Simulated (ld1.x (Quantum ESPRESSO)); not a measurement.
## Pseudopotential generation for astatine (At): TM, LDA (PZ), scalar-relativistic.

ld1.x (Quantum ESPRESSO) 7.5 input, shortened:

```
&input
   title='At', zed=85., rel=1, dft='PZ', iswitch=3,
   config='[Xe] 4f14 5d10 6s2 6p5'
 /
 &inputp
   pseudotype=2, tm=.true., lloc=-2, rcloc=1.60,
   nlcc=.false.
 /
3
6S  1  0   2.00   0.00  1.65  1.65  0.0
5P  2  1   6.00   0.00  1.60  1.60  0.0
5D  3  2  10.00   0.00  1.50  1.50  0.0
 &test
   configts(1)='5p6 5d10 6s2 6p5'
 /
```

Occupied shells without a wave of their own: 6p. They enter only through the test configuration that unscreens the potential.

Poles of the logarithmic derivatives, all-electron (AE) and pseudo (PS). s: poles at 4.2 (AE) and -0.1, 4.8 (PS) Ry. p: poles at -8.4 (AE) and -8.4 (PS) Ry. d: poles at -2.1 (AE) and -2.1 (PS) Ry. Test radius 1.80 bohr.

* Cutoffs needed: 70 Ry and 110 Ry (the cutoffs (Ry, on a coarse ladder) from which the occupation-weighted sum of valence levels, in a spherical-Bessel basis at the reference potential, stays within 10 and 1 mRy of its value at 400 Ry)
* Ghost test: no extra level below or beside the all-electron valence levels (s, p, d, f tested) (spherical-Bessel basis up to 400 Ry, 20 bohr box)
* Largest excitation error: +3619 meV (all-electron minus pseudo) for 5p6 5d10 6s2 6p1, out of 7 test configurations

Cost: the run behind this took 4.1 s of wall time on one thread (processor not recorded).
